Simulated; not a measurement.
CH8Si3, SMILES `C/[SiH]=[SiH]\[SiH3]` (charge 0, multiplicity 1).

Z-matrix (Å, degrees):
```
Si
H 1 1.4838
Si 1 2.1430 2 118.05
H 3 1.4848 1 121.30 2 16.60
C 3 1.8672 4 113.71 1 -167.58
H 5 1.0909 3 110.35 4 176.79
H 5 1.0925 6 108.75 3 121.81
H 5 1.0929 6 108.46 7 117.22
Si 1 2.3109 2 119.95 3 -158.06
H 9 1.4881 1 107.11 2 172.76
H 9 1.4883 10 108.94 6 115.88
H 9 1.4883 10 108.59 11 117.26
```
Charge 0, multiplicity 1.

Frozen-core energies in 6-31g from the program at a geometry from PBE0-D3(BJ)/def2-TZVP; the HF reference has <S^2> = 0.00 (restricted, and unstable towards unrestricted orbitals) and the T1 diagnostic is 0.011.

| level | energy (Ha) |
|---|---|
| HF | -909.08892 |
| MP2 | -909.34588 |
| CCSD | -909.40549 |

Estimate the energies of CCSD(T), CCSDT and CCSDT(Q), and give each level's difference from CCSDT(Q).


```tsv
level	energy (Ha)	difference from CCSDT(Q) (mHa)
MP2	-909.34588	68.90
CCSD	-909.40549	9.29
CCSD(T)	-909.41305	1.74
CCSDT	-909.41422	0.57
CCSDT(Q)	-909.41478	0.00
```
